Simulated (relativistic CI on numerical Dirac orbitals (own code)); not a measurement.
One change at a time: Am¹³⁺

Base calculation: Dirac-Coulomb-Breit CI, KLI orbitals optimised for each configuration, a model potential for QED, unscaled Slater integrals.

CI space (outside the closed core [Xe] 4f14): 5d10.6s2.6p2, 5d10.6s2.5f2, 5d10.6s.6p3, 5d10.6s2.6p.6d, 5d10.6s.6p.5f2, 5d10.6p2.5f2, 5d10.6p4, 5d10.6s2.5f.6d, 5d10.6s.6p2.5f, 5d10.6s2.6d2, 5d10.6s.6p2.6d, 5d10.6s2.5f.7s, 5d10.6s2.6p.6f, 5d10.6p3.5f, 5d10.6s.6p.5f.6d, 5d10.6s2.5f.6f, 5d10.6s2.6p.7s, 5d10.6s2.5f.5g, 5d9.6s2.6p2.5f, 5d10.6p2.6d2, 5d10.6s.6p2.6f, 5d10.6s2.6p.6g, 5d10.6s.6p.5f.7s, 5d10.6s2.6f2, 5d10.6s2.5g2, 5d10.6s2.6d.7s, 5d10.6s2.6p.7p, 5d10.6s2.6p.5g, 5d10.6p2.5f.6d, 5d10.6p3.6d, 5d9.6s2.6p.5f2, 5d10.6s.6p.5f.6f, 5d10.6s.6p.5f.5g, 5d10.6s.6p.6d2, 5d10.6s2.5f.6g, 5d10.6s.6p2.6g. The list is cut by size and lacks configurations that can hold low levels.

Variants: (1) one mean potential for all configurations. Shifts of the energy above 5d10.6s2.6p2 3P_0, in cm⁻¹, for the lowest level and the first level of each name with at least 55 % of one term (blank where a level changes its place among those of its configuration and J or its character, or is not in the variant):

| Level | Base | Δ(1) |
| --- | --- | --- |
| 5d10.6s2.6p2 3P_0 | 0.0 | 0.0 |
| 5d10.6s2.6p2 3P_1 | 143734.2 | +343.3 |
| 5d10.6s2.6p2 1D_2 | 153908.7 | +446.6 |
| 5d10.6s2.5f2 3H_4 | 170696.6 | +3693.2 |
| 5d10.6s2.5f2 3F_2 | 179737.1 | +3608.5 |
| 5d10.6s2.5f2 3H_5 | 182079.1 | +3515.1 |
| 5d10.6s2.5f2 3F_3 | 188060.1 | +3498.0 |
| 5d10.6s2.5f2 3H_6 | 191925.5 | +3385.3 |
| 5d10.6s2.5f2 3F_4 | 201227.1 | +3305.1 |
| 5d10.6s2.5f2 1D_2 | 204994.5 | +3357.1 |
| 5d10.6s2.5f2 3P_0 | 205454.1 | +3520.8 |
| 5d10.6s2.5f2 3P_1 | 210919.1 | +3390.1 |
| 5d10.6s2.5f2 1I_6 | 212084.1 | +3386.5 |
| 5d10.6s2.5f2 3P_2 | 218462.8 | +3266.7 |

At this charge transitions that keep the count of f electrons are usually good to a few per cent. Terms inside the open d or f shell come out too wide with unscaled integrals, by 10 to 20 % near the neutral atom and by less at high charge. Levels and lines within the n = 5 or 6 shells can be off by up to 10 % or somewhat more, and those that change n by about 2 %, since core polarisation is missing. Levels that differ in their count of f electrons can be misplaced by several ten thousand cm⁻¹, since the correlation energy of f electrons is missing or only estimated; rates across such gaps can be off by orders of magnitude.

Ionisation energy from one configuration of each of the two ions, the ground ones as tabulated or assumed: base 224.277 eV. The NIST ASD value (theoretical) is 225 ± 3 eV.

LS names give the leading component of a level, which can be under half, so a name can repeat, a term be missing and a line seem to break the LS rules.

Cost: of two timed runs behind this, the shorter took 3.1 s of wall time and the longer 6 s, on one thread (processor not recorded).
